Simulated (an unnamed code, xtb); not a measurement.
**C2H2ClFNa: which of two structures lies lower**

Structure I: a doublet given by its coordinates. Structure II: a doublet given by its coordinates. Both are isolated molecules in the gas phase, relaxed with PBE0-D3(BJ)/pcseg-1.

I (Å):

```xyz
7

C    -1.0310   -0.0124    0.4425
C    -1.1471   -1.2690    0.0998
Cl    1.6319   -2.8886    1.4612
F    -0.0445    0.5539    1.1711
Na    1.7838   -0.5396    2.0658
H    -2.0028   -1.5816   -0.4934
H    -0.3823   -2.0054    0.4108
```

Close contacts (Å): C1–C2 1.31, C1–F4 1.35, Cl3–Na5 2.43, F4–Na5 2.31, C2–H6 1.09, C2–H7 1.11.

II (Å):

```xyz
7

C    -0.2720    0.4116    0.1899
C    -0.1993    0.2014   -1.1085
Cl    1.6665   -1.2640    1.2020
F    -1.1926    0.5281   -1.9677
Na    1.9090    1.1852    1.1687
H     0.6450   -0.2495   -1.6301
H    -1.1473    0.6856    0.7780
```

Close contacts (Å): C1–C2 1.32, C1–Na5 2.51, C2–F4 1.35, Cl3–Na5 2.46, C1–H7 1.09, C2–H6 1.09.

Q: Which of the two would you expect CCSD(T)/def2-SVP electronic energies to favour?

A: Structure I; the calculation gives E(II) − E(I) = +11.5 kcal/mol.

How the difference moves with the method:

```csv
level,geometry,E(II) − E(I) (kcal/mol),departure from the last row (kcal/mol),"job, with rough time for the two"
PBE0-D3(BJ)/pcseg-1,PBE0-D3(BJ)/pcseg-1,+5.5,−6.1,"optimisation, 3.4 min"
HF/def2-SVP,PBE0-D3(BJ)/pcseg-1,+17.1,+5.6,part of the CCSD(T) run
MP2/def2-SVP,PBE0-D3(BJ)/pcseg-1,+11.7,+0.1,part of the CCSD(T) run
CCSD(T)/def2-SVP,PBE0-D3(BJ)/pcseg-1,+11.5,,"single point, 87 s"
```

None of the levels shown reverses the order. The largest departure from CCSD(T)/def2-SVP is that of PBE0-D3(BJ)/pcseg-1, 6.1 kcal/mol. Levels run at GFN2-xTB geometries aren't shown. MP2 in a larger basis moves the difference by −4.0 kcal/mol, a step that isn't added because spin contamination makes open-shell MP2 unreliable in this search.

With harmonic frequencies from PBE0-D3(BJ)/pcseg-1 (ideal gas, rigid rotor, one conformer each, 298.15 K, 1 atm): on the last row, ΔE + ΔZPE = +11.8 kcal/mol. A mode under 50 cm⁻¹ makes harmonic enthalpies and free energies unreliable, so none is given.

Open shells are spin-unrestricted, with notable spin contamination under HF/def2-SVP, MP2/def2-SVP, CCSD(T)/def2-SVP. The correlated steps freeze 9 core orbitals; the last core shell of Na is correlated, in a basis made for valence electrons. Programs: unnamed code; the last row on 1 thread of Arm Neoverse V2 on a shared host.

Run times: 14 timed runs behind this (inputs of 7 atoms), on one thread of Arm Neoverse V2. The machines were shared, so the times are rough. The unnamed code was a development build.
